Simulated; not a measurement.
Fm X, configuration [Rn] 5f5. Method: scalar-relativistic Kohn-Sham, SCAN, spin-polarised, spherical densities, finite nucleus; open shells are filled with parallel spins first (spin-orbit coupling, left out, can overturn this in heavy ions); meta-GGA in the generalised Kohn-Sham scheme; Fermi nuclear charge, rms radius 5.89 fm (estimated from 0.836 A^(1/3) + 0.57 fm); computed with a radial shooting solver on a logarithmic mesh with Libxc functionals.

X-ray form factor f0, the Fourier transform of the density (f0(0) = 91):

sin(theta)/lambda (1/angstrom),f0 (electrons)
0.05,90.406
0.1,88.686
0.15,86.011
0.2,82.629
0.25,78.815
0.3,74.827
0.4,67.107
0.5,60.386
0.6,54.781
0.8,45.995
1,39.267
1.25,32.818
1.5,27.778
2,20.259

Time and hardware: the run behind this took 0.32 s (wall time) on one thread (processor not recorded).
